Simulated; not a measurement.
Neutral dubnium, configuration [Rn] 5f14 6d3 7s2 (the NIST ground configuration).

Method: Dirac Kohn-Sham, PBE, spin-unpolarised, spherical densities, finite nucleus; open shells are shared between the two j in proportion to 2j + 1; Fermi nuclear charge, rms radius 5.96 fm (estimated from 0.836 A^(1/3) + 0.57 fm); computed with a radial shooting solver on a logarithmic mesh with Libxc functionals.

Energy parts (hartree):
part                        energy
total                  -39719.1874
kinetic                 53122.6078
electron-nucleus      -106702.1421
Hartree                 14477.5199
exchange-correlation     -617.1730

Orbitals (lengths in bohr, moments of r in powers of bohr; <r^-3> diverges for s and p1/2; r(max) is where P^2 peaks):
orbital  occ.  eigenvalue (hartree)    r(max)   <1/r>  <r^-3>
1s1/2       2             -5919.399  0.006218   159.1       -
2s1/2       2             -1166.259   0.03911   41.68       -
2p1/2       2             -1132.432   0.02654   41.91       -
2p3/2       4             -854.1856   0.03734   26.61   57770
3s1/2       2             -306.3906    0.1116   14.85       -
3p1/2       2             -290.2740    0.1021   14.82       -
3p3/2       4             -224.0018    0.1232   10.75   15220
3d3/2       4             -198.7336   0.09369   10.65    2743
3d5/2       6             -186.5360   0.09903   9.961    1929
4s1/2       2             -83.97846    0.2470   6.357       -
4p1/2       2             -76.29779    0.2417   6.262       -
4p3/2       4             -57.91903    0.2809   4.873    4316
4d3/2       4             -45.87880    0.2671   4.703   751.3
4d5/2       6             -42.72181    0.2777   4.459   511.0
4f5/2       6             -26.86561    0.2295   4.233   135.6
4f7/2       8             -25.96408    0.2340   4.142   124.3
5s1/2       2             -20.10334    0.4977   2.910       -
5p1/2       2             -16.81648    0.5051   2.802       -
5p3/2       4             -11.85102    0.5815   2.263    1157
5d3/2       4              -7.05286    0.6089   2.048   176.4
5d5/2       6              -6.32932    0.6319   1.948   117.2
5f5/2       6              -0.91569    0.7159   1.485   19.29
5f7/2       8              -0.79327    0.7310   1.441   17.16
6s1/2       2              -3.05397     1.025   1.228       -
6p1/2       2              -2.00985     1.096   1.106       -
6p3/2       4              -1.17860     1.310  0.8696   176.9
6d3/2     1.2              -0.13467     1.761  0.5443   10.93
6d5/2     1.8              -0.09344     1.900  0.4909   6.227
7s1/2       2              -0.23490     2.647  0.4035       -
7p1/2       0              -0.07979     3.359  0.2974       -
7p3/2       0              -0.03675     4.387  0.2219   8.233

The highest occupied level is 6d5/2 at -2.543 eV. The electron density at the nucleus is 1.878e+07 e/bohr^3. The density falls to 0.001 e/bohr^3 at r = 4.91 bohr. For comparison, the ionisation energy in NIST's Atomic Spectra Database is 6.8 eV (theoretical). In exact Kohn-Sham theory the highest level is minus the ionisation energy, but local and semilocal functionals leave it too shallow, through self-interaction and a potential that decays too fast; potentials with the right tail come closer. Summed over all electrons, <r^2> = 87.95 bohr^2, which gives a Langevin (diamagnetic) susceptibility term of -69.7 x 10^-6 cm^3/mol.

Beside tabulated values, note that spin-unpolarised runs miss the spin-polarisation part of the exchange energy of open shells.

Time and hardware: the calculation behind this needed 0.31 s (wall time) on one thread (processor not recorded).
